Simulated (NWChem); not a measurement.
|  | SMILES | formula | geometry optimised at |
|---|---|---|---|
| A | C1C=C([C@@H]1F)F | C4H4F2 | B3LYP/6-31G* (spherical d) |
| B | [PH2][GaH2] | GaPH4 | PBE0/def2-SVP |
| C | CC1(O)CC1 | C4H8O | PBE0/def2-SVP |
| D | [F][Ga]([CH3])[CH3] | C2H6FGa | PBE-D3(BJ)/def2-SVP |

Problem. Rank by lowest singlet excitation energy, lowest first, as NWChem gives it at PBE/6-31G*, TDA. Flexible species stand in one conformer each, which need not be the lowest.

Solution. B (4.10 eV), D (5.26 eV), A (6.78 eV), C (7.07 eV)
